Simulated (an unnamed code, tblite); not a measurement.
Cost and result up the ladder for NbCl2Me3 (C₃H₉Cl₂Nb) (15 atoms). The state is a singlet with charge 0. Geometry: r2SCAN-D4/def2-SVP.

```tsv
atom	x (Å)	y (Å)	z (Å)
Nb1	-0.0072	-0.0077	0.0036
Cl2	-1.6399	-1.5549	0.6294
Cl3	1.6243	1.5419	-0.6228
C4	1.5126	-1.2356	0.8857
H5	1.9045	-1.8664	0.0648
H6	1.1056	-1.8897	1.6722
H7	2.3395	-0.6317	1.2912
C8	-0.9744	1.5082	1.1711
H9	-0.8788	2.5011	0.7040
H10	-0.4465	1.5234	2.1439
H11	-2.0364	1.2776	1.3465
C12	-0.5397	-0.2744	-2.0559
H13	-1.3298	0.4724	-2.2640
H14	-0.9461	-1.2805	-2.2430
H15	0.3123	-0.0837	-2.7268
```

unnamed code; hardware A = 2 threads of AMD EPYC 7R13 on a shared host; B = 2 threads of AMD EPYC 7R13 on a shared host and a share (18 GiB) of an NVIDIA H100 80GB HBM3; xTB runs through tblite. Times are rough, summed over both states, and most runs start from the orbitals of an earlier one. B3LYP-D4/def2-TZVP serves as the yardstick here, not as an exact answer. Differences are given only for rows in sets of like size (and for xTB, whose basis is part of the method), since another set adds its own error. The other state is a doublet.

In the def2 sets Nb takes a core potential; there is no spin–orbit coupling. The xTB rows come from tblite. B3LYP takes the VWN-RPA correlation. Correlated methods freeze 13 core orbitals; core or outer-core shells of Nb are correlated, in sets that lack core-valence functions. The rows differ in basis, and correlated rows in double-zeta sets carry the largest basis error. In CCSD on the charge 1 doublet the largest single amplitude is 0.30, so its Hartree–Fock determinant may place the open shell otherwise than the density functionals do. HOMO above LUMO, or a gap near zero within one spin, warns that the state may not be the lowest or that an electron is smeared out.

Correlated methods converge slowly with the basis, most of all in double-zeta sets.

Raw xTB energies of ions are shifted by several eV.

```csv
level,functions,wall time,vertical IE (eV),difference from B3LYP-D4/def2-TZVP (eV),remarks
GFN1-xTB,57,–,14.28,4.31,–
GFN2-xTB,48,–,13.42,3.45,–
PBE-D4/def2-TZVP [A],261,21 s,9.56,-0.41,gap within one spin near zero (+1 doublet)
CCSD(T)/def2-SVP [B],154,29 s,9.94,–,test for broken spin undecided (singlet)
B3LYP-D4/def2-TZVP (with forces) [A],261,58 s,9.97,0.00,–
```
